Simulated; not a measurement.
Program: an electronic-structure code.

Input file:

```yaml
crystal:
  periodic: [false, false, false]
  atoms:
    - { symbol: C, position_ang: [-0.425466, 0.359111, 1.839911] }
    - { symbol: B, position_ang: [0.369353, -0.351474, 0.718581] }
    - { symbol: C, position_ang: [-0.027518, -0.264911, -0.812375] }
    - { symbol: "N", position_ang: [1.072004, -0.402092, -1.743848] }
    - { symbol: C, position_ang: [-0.833432, 0.919381, -1.110424] }
    - { symbol: "N", position_ang: [-1.479984, 1.85457, -1.336012] }
    - { symbol: H, position_ang: [-1.435324, 0.691312, 1.563257] }
    - { symbol: H, position_ang: [-0.437197, -0.177026, 2.797884] }
    - { symbol: H, position_ang: [0.157901, 1.284616, 2.023401] }
    - { symbol: H, position_ang: [1.332864, -1.043071, 0.96439] }
    - { symbol: H, position_ang: [-0.758874, -1.122369, -0.815707] }
    - { symbol: H, position_ang: [0.754184, -0.685761, -2.666295] }
    - { symbol: H, position_ang: [1.731889, -1.096985, -1.408163] }
basis:
  gaussian: { orbitals: def2-SVP }
hamiltonian:
  xc: r2scanh
  dispersion: d4
neb:
  order_check: false
  images: 0
  f_tol: 0.05
  max_iterations: 8
  final_atoms:
    - { symbol: C, position_ang: [0.07412209, -0.1512406, 1.83860094] }
    - { symbol: B, position_ang: [0.27448471, 0.47812337, 0.39858362] }
    - { symbol: C, position_ang: [-0.65007118, -0.03502137, -0.81175574] }
    - { symbol: "N", position_ang: [0.75599082, -0.55020578, -0.74603253] }
    - { symbol: C, position_ang: [-0.93814822, 0.75446599, -1.97125804] }
    - { symbol: "N", position_ang: [-1.15936414, 1.4142714, -2.90088049] }
    - { symbol: H, position_ang: [-0.62368687, 0.46604339, 2.42505917] }
    - { symbol: H, position_ang: [-0.34480346, -1.17129404, 1.82078259] }
    - { symbol: H, position_ang: [1.0152055, -0.1870081, 2.40904018] }
    - { symbol: H, position_ang: [0.78963901, 1.55859112, 0.23799859] }
    - { symbol: H, position_ang: [-1.38278333, -0.82513136, -0.62184071] }
    - { symbol: H, position_ang: [1.36946036, -0.23872904, -1.49421843] }
    - { symbol: H, position_ang: [0.84035472, -1.54756397, -0.56947915] }
  initial_path:
    images:
      - { positions_ang: [[-0.425466, 0.359111, 1.839911], [0.369353, -0.351474, 0.718581], [-0.027518, -0.264911, -0.812375], [1.072004, -0.402092, -1.743848], [-0.833432, 0.919381, -1.110424], [-1.479984, 1.85457, -1.336012], [-1.435324, 0.691312, 1.563257], [-0.437197, -0.177026, 2.797884], [0.157901, 1.284616, 2.023401], [1.332864, -1.043071, 0.96439], [-0.758874, -1.122369, -0.815707], [0.754184, -0.685761, -2.666295], [1.731889, -1.096985, -1.408163]] }
      - { positions_ang: [[-0.37741459, 0.26162666, 1.87625623], [0.36860258, -0.16715512, 0.68274842], [-0.09097176, -0.24115815, -0.80858423], [1.00953057, -0.5413553, -1.68355607], [-0.7898533, 0.92920742, -1.24127709], [-1.3566218, 1.86048067, -1.57077379], [-1.40270033, 0.61241755, 1.67361511], [-0.38481052, -0.40056372, 2.62288888], [0.19291148, 1.09106683, 2.22625321], [1.3329827, -0.51207083, 0.86551251], [-0.85690218, -1.03978906, -0.74661511], [0.73849847, -0.71054713, -2.63263169], [1.63714869, -1.17685883, -1.24923637]] }
      - { positions_ang: [[-0.32936319, 0.16414232, 1.91260146], [0.36785216, 0.01716377, 0.64691583], [-0.15442551, -0.2174053, -0.80479346], [0.94705714, -0.6806186, -1.62326413], [-0.74627459, 0.93903383, -1.37213018], [-1.2332596, 1.86639134, -1.80553558], [-1.37007667, 0.53352309, 1.78397322], [-0.33242404, -0.62410143, 2.44789377], [0.22792196, 0.89751766, 2.42910541], [1.33310141, 0.01892934, 0.76663501], [-0.95493037, -0.95720912, -0.67752322], [0.72281294, -0.73533325, -2.59896839], [1.54240837, -1.25673265, -1.09030975]] }
      - { positions_ang: [[-0.28131178, 0.06665798, 1.94894669], [0.36710173, 0.20148265, 0.61108325], [-0.21787927, -0.19365245, -0.80100268], [0.88458371, -0.8198819, -1.5629722], [-0.70269589, 0.94886025, -1.50298328], [-1.1098974, 1.87230202, -2.04029737], [-1.337453, 0.45462864, 1.89433134], [-0.28003756, -0.84763915, 2.27289865], [0.26293243, 0.7039685, 2.63195762], [1.33322011, 0.54992952, 0.66775752], [-1.05295855, -0.87462918, -0.60843133], [0.70712741, -0.76011938, -2.56530508], [1.44766806, -1.33660648, -0.93138312]] }
      - { positions_ang: [[-0.23326038, -0.03082636, 1.98529191], [0.36635131, 0.38580153, 0.57525067], [-0.28133302, -0.1698996, -0.79721191], [0.82211028, -0.9591452, -1.50268026], [-0.65911718, 0.95868667, -1.63383637], [-0.9865352, 1.87821269, -2.27505916], [-1.30482934, 0.37573419, 2.00468945], [-0.22765109, -1.07117687, 2.09790354], [0.29794291, 0.51041933, 2.83480982], [1.33333881, 1.08092969, 0.56888002], [-1.15098673, -0.79204925, -0.53933944], [0.69144188, -0.78490551, -2.53164177], [1.35292775, -1.41648031, -0.7724565]] }
      - { positions_ang: [[-0.15641476, -0.06092992, 1.94861917], [0.34338466, 0.40888199, 0.5310839], [-0.37351756, -0.13618004, -0.80084787], [0.80558041, -0.85691035, -1.31351833], [-0.72887494, 0.9076315, -1.71819179], [-1.02974243, 1.76222737, -2.4315145], [-1.13454372, 0.39831149, 2.10978188], [-0.25693918, -1.09620616, 2.0286233], [0.47725856, 0.33606247, 2.72836741], [1.19741386, 1.20034505, 0.48615966], [-1.20893588, -0.80031977, -0.55996475], [0.8609465, -0.64836139, -2.27228594], [1.22478449, -1.44925122, -0.72171216]] }
      - { positions_ang: [[-0.07956914, -0.09103348, 1.91194643], [0.32041801, 0.43196245, 0.48691714], [-0.4657021, -0.10246048, -0.80448383], [0.78905055, -0.75467549, -1.12435639], [-0.7986327, 0.85657633, -1.8025472], [-1.07294967, 1.64624204, -2.58796983], [-0.96425811, 0.42088879, 2.21487431], [-0.28622727, -1.12123546, 1.95934306], [0.6565742, 0.16170561, 2.621925], [1.06148891, 1.3197604, 0.4034393], [-1.26688503, -0.8085903, -0.58059007], [1.03045112, -0.51181727, -2.0129301], [1.09664123, -1.48202214, -0.67096782]] }
      - { positions_ang: [[-0.00272352, -0.12113704, 1.87527369], [0.29745136, 0.45504291, 0.44275038], [-0.55788664, -0.06874093, -0.80811978], [0.77252068, -0.65244064, -0.93519446], [-0.86839046, 0.80552116, -1.88690262], [-1.1161569, 1.53025672, -2.74442516], [-0.79397249, 0.44346609, 2.31996674], [-0.31551537, -1.14626475, 1.89006283], [0.83588985, -0.01265124, 2.51548259], [0.92556396, 1.43917576, 0.32071895], [-1.32483418, -0.81686083, -0.60121539], [1.19995574, -0.37527315, -1.75357426], [0.96849797, -1.51479305, -0.62022349]] }
      - { positions_ang: [[0.07412209, -0.1512406, 1.83860094], [0.27448471, 0.47812337, 0.39858362], [-0.65007118, -0.03502137, -0.81175574], [0.75599082, -0.55020578, -0.74603253], [-0.93814822, 0.75446599, -1.97125804], [-1.15936414, 1.4142714, -2.90088049], [-0.62368687, 0.46604339, 2.42505917], [-0.34480346, -1.17129404, 1.82078259], [1.0152055, -0.1870081, 2.40904018], [0.78963901, 1.55859112, 0.23799859], [-1.38278333, -0.82513136, -0.62184071], [1.36946036, -0.23872904, -1.49421843], [0.84035472, -1.54756397, -0.56947915]] }
```

Launched with:

```bash
$ dft run input.yaml --threads 2 --pin off --max-ram 3072MiB --backend cpu --events-out ev --progress --plain --runs-dir out
```

Problem. What does the program answer?

Solution. The program refused the input.

```
Error: 2 input errors — fix all and re-run
  1. invalid value for `neb.images`: must be ≥ 1; got 0
  2. invalid value for `neb.initial_path`: its number of entries is 9 where neb.images is 0 — a listed band holds both endpoints and every movable image in path order, neb.images + 2 = 2 entries, and is never re-spaced: set neb.images to 7, or list 2 entries
```

Run time: the r2SCANh-D4/def2-SVP path search behind this (13 atoms in its input) lasted 0.04 s of wall time on 2 threads of Intel Xeon Platinum 8175M (Skylake/Cascade Lake). The host was shared with other jobs. The program was a development build.
